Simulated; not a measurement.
Values are calculated unless marked as measured or tabulated.
Initial-state core-level shifts of the nobelium ion No+ when its valence configuration changes from [Rn] 5f14 7s1. Level of theory: Dirac Kohn-Sham, BLYP, spin-unpolarised, spherical densities, point nucleus; open shells fill j = l - 1/2 first (a radial shooting solver on a logarithmic mesh with Libxc functionals). Shifts are changes of the shell-averaged eigenvalues in eV (positive: less bound).

valence                1s       3d       4p       5p
5f14 7s0.5 7p0.5   -0.624   -0.614   -0.615   -0.618
5f12 7s1 7p2      -16.207  -17.593  -17.546  -17.201
5f13.5 6d0.5 7s1   -2.626   -2.900   -2.902   -2.845
5f13.5 7s1.5       -3.205   -3.504   -3.504   -3.458
5f13.5 7s1 7p0.5   -3.820   -4.110   -4.112   -4.067
5f14 6d0.5 7s0.5   +0.445   +0.467   +0.466   +0.478
5f13 7s1 7p1       -7.812   -8.431   -8.427   -8.311
5f12 6d1 7s1 7p1  -13.400  -14.723  -14.687  -14.334
5f14 6d1           +0.826   +0.870   +0.868   +0.891

Timing: 10 timed runs behind this took 0.17 to 0.19 s of wall time each (median 0.18 s), on one thread (processor not recorded).
